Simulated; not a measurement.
Fractional charge and spin in the 6p shell of plutonium: the spin-up occupation runs from 2 to 3 and the spin-down occupation from 2 to 3; the fullest corner is Pu, [Hg] 5f(up 3, down 3) 7s2 6p(up 3, down 3). Calculated with a radial shooting solver on a logarithmic mesh with Libxc functionals: scalar-relativistic Kohn-Sham, PBEsol, spin-polarised, spherical densities, finite nucleus; Fermi nuclear charge, rms radius of each element as measured or else 0.836 A^(1/3) + 0.57 fm. Energy (eV) above the fullest corner. The planes named below are the two flat planes that join the four corners, with an edge along up + down = one added electron.

down \ up,2,2.5,3
2,63.946,44.074,26.771
2.5,44.074,26.944,12.252
3,26.771,12.252,0.000

Corners above the fullest one (they belong to Pu+ and the next ion): (up 3, down 2) 26.771 eV, (up 2, down 3) 26.771 eV, (up 2, down 2) 63.946 eV. With half an added electron in each spin the energy lies 0.172 eV from the planes, and with half an added electron in spin up alone -1.285 eV. The planes are only a guide here: the flat-plane condition holds for ground states with one frontier orbital, while this shell lies below other occupied shells, so the corners above the fullest one are inner-hole states and not the ground states of those ions.

Cost: 6 timed runs behind this took 0.28 to 0.31 s of wall time each (median 0.28 s), on one thread (processor not recorded).
